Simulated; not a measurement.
Geometry optimisation, UKS B3LYP-D4/STO-3G.

Input:

```yaml
crystal:
  periodic: [false, false, false]
  atoms:
    - { symbol: C, position_ang: [-1.1057, 0.7005, -0.3972] }
    - { symbol: C, position_ang: [-0.0389, -0.2978, -0.3958] }
    - { symbol: Al, position_ang: [0.0821, -1.1717, 1.3852] }
    - { symbol: B, position_ang: [1.4405, 0.3747, -0.7773] }
    - { symbol: F, position_ang: [1.9039, 1.4452, -0.0047] }
    - { symbol: H, position_ang: [-0.9632, 1.562, 0.3371] }
    - { symbol: H, position_ang: [-2.0984, 0.2629, -0.1676] }
    - { symbol: H, position_ang: [-1.2003, 1.2231, -1.4237] }
    - { symbol: H, position_ang: [-0.2621, -1.0706, -1.0955] }
    - { symbol: H, position_ang: [1.2148, -2.3058, 1.6647] }
    - { symbol: H, position_ang: [-0.8869, -0.7501, 2.5978] }
    - { symbol: H, position_ang: [1.9913, -0.0276, -1.689] }
magnetization:
  spin_polarized: true
basis:
  gaussian: { orbitals: STO-3G }
hamiltonian:
  xc: b3lyp
  dispersion: d4
relax:
  f_tol: 0.02
  max_steps: 40
```

Run as:

```bash
$ dft run input.yaml --threads 1 --pin off --max-ram 2048MiB --backend cpu --events-out ev --progress --plain --runs-dir out
```

Task: Where does it end, and by what steps?

Result: The run converged. The force dipped under the threshold on the way, but the program's further checks kept it going. Limits of this set-up: minimal basis. After 19 steps the energy has fallen by 1.074 eV; H12 moved furthest, 0.84 Å.

```json
{"step": "0", "energy less start (eV)": "0.0000", "largest force component (eV/Å)": "4.780", "accepted": "yes"}
{"step": "1", "energy less start (eV)": "-0.8557", "largest force component (eV/Å)": "1.475", "accepted": "yes"}
{"step": "2", "energy less start (eV)": "-0.8166", "largest force component (eV/Å)": "2.674", "accepted": "no"}
{"step": "3", "energy less start (eV)": "-0.9573", "largest force component (eV/Å)": "1.125", "accepted": "yes"}
{"step": "4", "energy less start (eV)": "-0.9921", "largest force component (eV/Å)": "0.574", "accepted": "yes"}
{"step": "5", "energy less start (eV)": "-1.0222", "largest force component (eV/Å)": "0.296", "accepted": "yes"}
{"step": "6", "energy less start (eV)": "-1.0528", "largest force component (eV/Å)": "0.150", "accepted": "yes"}
{"step": "7", "energy less start (eV)": "-1.0639", "largest force component (eV/Å)": "0.070", "accepted": "yes"}
{"step": "8", "energy less start (eV)": "-1.0527", "largest force component (eV/Å)": "0.257", "accepted": "no"}
{"step": "9", "energy less start (eV)": "-1.0664", "largest force component (eV/Å)": "0.130", "accepted": "yes"}
{"step": "10", "energy less start (eV)": "-1.0692", "largest force component (eV/Å)": "0.085", "accepted": "yes"}
{"step": "11", "energy less start (eV)": "-1.0702", "largest force component (eV/Å)": "0.086", "accepted": "yes"}
{"step": "12", "energy less start (eV)": "-1.0708", "largest force component (eV/Å)": "0.092", "accepted": "yes"}
{"step": "13", "energy less start (eV)": "-1.0717", "largest force component (eV/Å)": "0.086", "accepted": "yes"}
{"step": "14", "energy less start (eV)": "-1.0724", "largest force component (eV/Å)": "0.126", "accepted": "yes"}
{"step": "15", "energy less start (eV)": "-1.0731", "largest force component (eV/Å)": "0.091", "accepted": "yes"}
{"step": "16", "energy less start (eV)": "-1.0735", "largest force component (eV/Å)": "0.048", "accepted": "yes"}
{"step": "17", "energy less start (eV)": "-1.0737", "largest force component (eV/Å)": "0.031", "accepted": "yes"}
{"step": "18", "energy less start (eV)": "-1.0738", "largest force component (eV/Å)": "0.018", "accepted": "yes"}
{"step": "19", "energy less start (eV)": "-1.0739", "largest force component (eV/Å)": "0.008", "accepted": "yes"}
```

```xyz
12
Properties=species:S:1:pos:R:3
C -1.197 0.730 -0.390
C 0.015 -0.258 -0.387
Al 0.164 -1.204 1.296
B 1.401 0.410 -0.636
F 1.595 1.702 -0.438
H -1.057 1.529 0.356
H -2.149 0.225 -0.158
H -1.321 1.217 -1.371
H -0.138 -1.046 -1.144
H 0.679 -2.612 1.304
H -0.250 -0.506 2.558
H 2.336 -0.242 -0.955
```

Whether the end is a true minimum wasn't checked by a vibrational analysis.

The run took 80 s on 1 thread of Arm Neoverse V1 (shared host), peak memory 0.17 GiB.
